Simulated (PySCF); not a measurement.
**Correlation energy of Np⁸⁰⁺ (neptunium, charge +80)**

[Ne] 3s2 3p1, 2P determinant. Computed with PySCF 2.14 in an even-tempered Gaussian basis (16 s from 28 bohr⁻², ratio 2.5; 13 p from 37 bohr⁻², ratio 2.5; 4 d from 140 bohr⁻², ratio 2.7; 4 f from 210 bohr⁻², ratio 2.7), with scalar relativity by spin-free X2C-1e. Frozen: 1s2; 11 electrons correlated; the 18 highest virtual orbitals of each spin left out.

```tsv
level	correlation energy (mhartree)
CCSD	-536.83
(T)	-0.18
CCSD(T)	-537.01
```

Diagnostics: T1 = 0.00012, D1 = 0.0005, largest double amplitude 0.018.

Q: Is a single reference adequate?

A: Yes, within this model without spin-orbit coupling: T1 lies below 0.03 and no double amplitude reaches 0.07.

At this charge the one-electron X2C treatment keeps the bare 1/r₁₂, with no two-electron picture change or Breit term. The effect here is smaller than on the frozen 1s shell; and a scalar Hamiltonian misses the large spin-orbit splitting of the p shells.
